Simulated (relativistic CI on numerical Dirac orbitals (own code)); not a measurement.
# One change at a time: No33+

Base calculation: Dirac-Coulomb-Breit CI, KLI orbitals optimised for each configuration, a model potential for QED, unscaled Slater integrals.

Configuration list (outside the closed core [Kr] 4d10 4f14): 5s²5p⁶5d, 5s²5p⁶5f, 5s²5p⁵5d², 5s²5p⁶5g, 5s²5p⁶6s, 5s5p⁶5d², 5s²5p⁵5d5f, 5s²5p⁶6p, 5s²5p⁵5d5g, 5s5p⁶5d5f, 5s²5p⁶6d, 5s²5p⁵5d6s, 5p⁶5d³, 5p⁵5d⁴, 5p⁵5d³5f. Double excitations out of closed p, d and f shells are left out; levels of such configurations are missing from the list, as are those of other unlisted configurations, and high levels can miss mixing partners. These lack a partner that the ground configuration has and come out too high: 5s²5p⁵5d5g, 5s²5p⁵5d6s.

The lowest level and the first level of each name with at least 55 % of one term (blank where a level has no safe partner in the second run):

```csv
Level,Base (cm⁻¹),Shift (cm⁻¹)
5s²5p⁶5d ²D3/2,0,0
5s²5p⁶5d ²D5/2,185001,-374
5s²5p⁵5d² ⁴D°1/2,1056146,+2272
5s²5p⁵5d² ⁴G°9/2,1236674,+1929
5s²5p⁵5d² ²H°11/2,1262431,+1924
5s²5p⁵5d² ²G°9/2,1311349,+1921
5s²5p⁵5d² ²F°5/2,1358978,+1531
5s²5p⁵5d² ⁴G°11/2,1421392,+1563
5s²5p⁵5d² ²P°1/2,1430835,+1927
5s²5p⁶5f ²F°5/2,1637171,+716
5s²5p⁶5f ²F°7/2,1658131,+289
5s²5p⁶6s ²S1/2,1910715,-5400
5s²5p⁶6p ²P°1/2,2243571,-446
5s²5p⁵5d5f ⁴G5/2,2543518,+2291
```

At this charge energies of transitions that change n are usually good to better than 1 %, and those within a shell (Δn = 0) to a few per cent.

Task: One thing was changed in a second run, which moved the levels as shown. Which?
A. configuration mixing switched off
B. QED terms removed
C. valence Slater integrals scaled by 0.9
D. Breit term removed

Result: B. QED terms removed. QED shifts follow the density of s (and p1/2) electrons at the nucleus, so configurations move by their count of such electrons; where none moves, the smaller shifts of p3/2 electrons and of j = l + 1/2 against j = l − 1/2 set the pattern.

LS names give the leading component of a level, which can be under half, so a name can repeat, a term be missing and a line seem to break the LS rules.

Cost: of two timed runs behind this, the shorter took 2.7 s of wall time and the longer 3.2 s, on one thread of Arm Neoverse N1. The hosts were shared with other jobs, which can slow a run.
